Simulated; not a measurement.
Species: 2,3,3,3-tetrafluoropropene, C₃H₂F₄ (charge 0, singlet). SMILES: FC(F)(F)C(=C)F
Coordinates optimised at B3LYP-D3(BJ)/def2-TZVP:
```
C
C 1 1.3164
F 1 1.3411 2 122.78
H 2 1.0781 1 120.11 3 180.00
H 2 1.0803 4 119.42 1 180.00
C 1 1.5072 2 126.27 4 0.00
F 6 1.3412 1 111.25 2 0.00
F 6 1.3445 7 108.00 1 -122.11
F 6 1.3445 7 108.00 8 -115.77
```
Charge 0, spin multiplicity 1.

Computed values are from the program. Valence correlation only, unless marked. Open shells are spin-unrestricted. No spin-orbit coupling. Non-relativistic. CBS marks a two-point X^-3 extrapolation of the correlation energy; Hartree-Fock from the larger set. The bracket is a focal-point correction in the basis named.

**Question.** What is the total energy at CCSD(T)/CBS(aug-cc-pVTZ,aug-cc-pVQZ)?

**Answer.** -514.4818 Eh.

**Question.** What is the T1 diagnostic at CCSD/aug-cc-pVQZ?

**Answer.** 0.012.

**Question.** What is the dipole moment at CCSD(T)/aug-cc-pVDZ?

**Answer.** 2.26 D.

**Question.** What is the vertical triplet-singlet gap at RI-MP2/CBS(aug-cc-pVTZ,aug-cc-pVQZ)+[CCSD(T)-MP2]/aug-cc-pVTZ?

**Answer.** 4.67 eV.

**Question.** What is the vertical ionisation energy (to the doublet) at RI-MP2/CBS(aug-cc-pVTZ,aug-cc-pVQZ)+[CCSD(T)-MP2]/aug-cc-pVTZ?

**Answer.** 11.45 eV.
